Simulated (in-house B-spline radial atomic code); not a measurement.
Successive ionisation energies of curium; each step leads to the configuration of the next row (after the last: [Ne] 3s2 3p4). NIST's values go from ground level to ground level; the uncertainty of those that are theory runs from under 0.1 % in few-electron ions to several per cent in heavy many-electron ones. Computed with an all-electron radial atomic-structure program (B-spline basis): non-relativistic Hartree-Fock, average of the configuration, point nuclei.

This level leaves out relativity, spin-orbit splitting included, which matters for heavy ions.

| ion | configuration | ionisation energy (eV) | tabulated value (eV) | tabulated kind | computed minus tabulated (eV) | highest orbital | largest mean radius (bohr) |
| --- | --- | --- | --- | --- | --- | --- | --- |
| Cm63+ | [Ar] 3d10 4s2 4p3 | 4218.6 | 4317 | tabulated theory | -98 | 4p | 0.3052 |
| Cm64+ | [Ar] 3d10 4s2 4p2 | 4296.0 | 4791 | tabulated theory | -495 | 4p | 0.30427 |
| Cm65+ | [Ar] 3d10 4s2 4p1 | 4373.7 | 4880 | tabulated theory | -506 | 4p | 0.30335 |
| Cm66+ | [Ar] 3d10 4s2 | 4561.5 | 5110 | tabulated theory | -549 | 4s | 0.30244 |
| Cm67+ | [Ar] 3d10 4s1 | 4641.8 | 5200 | tabulated theory | -558 | 4s | 0.30132 |
| Cm68+ | [Ar] 3d10 | 8302.7 | 8270 | tabulated theory | 33 | 3d | 0.15861 |
| Cm69+ | [Ar] 3d9 | 8480.7 | 8440 | tabulated theory | 41 | 3d | 0.15801 |
| Cm70+ | [Ar] 3d8 | 8660.1 | 8620 | tabulated theory | 40 | 3d | 0.15741 |
| Cm71+ | [Ar] 3d7 | 8841.0 | 8820 | tabulated theory | 21 | 3d | 0.15682 |
| Cm72+ | [Ar] 3d6 | 9023.4 | 9000 | tabulated theory | 23 | 3d | 0.15623 |
| Cm73+ | [Ar] 3d5 | 9207.2 | 9180 | tabulated theory | 27 | 3d | 0.15564 |
| Cm74+ | [Ar] 3d4 | 9392.5 | 9630 | tabulated theory | -237 | 3d | 0.15506 |
| Cm75+ | [Ar] 3d3 | 9579.3 | 9820 | tabulated theory | -241 | 3d | 0.15448 |
| Cm76+ | [Ar] 3d2 | 9767.5 | 10020 | tabulated theory | -252 | 3d | 0.1539 |
| Cm77+ | [Ar] 3d1 | 9957.2 | 10220 | tabulated theory | -263 | 3d | 0.15333 |
| Cm78+ | [Ne] 3s2 3p6 | 10454.6 | 10760 | tabulated theory | -305 | 3p | 0.15276 |
| Cm79+ | [Ne] 3s2 3p5 | 10616.2 | 10920 | tabulated theory | -304 | 3p | 0.15234 |

**Question.** Where is the largest jump?

**Answer.** From Cm67+ to Cm68+, by a factor of 1.79 (4641.8 to 8302.7 eV); the highest orbital goes from 4s to 3d.

Timing: 18 timed runs behind this took 0.02 to 0.14 s of wall time each (median 0.04 s), on one thread (processor not recorded).
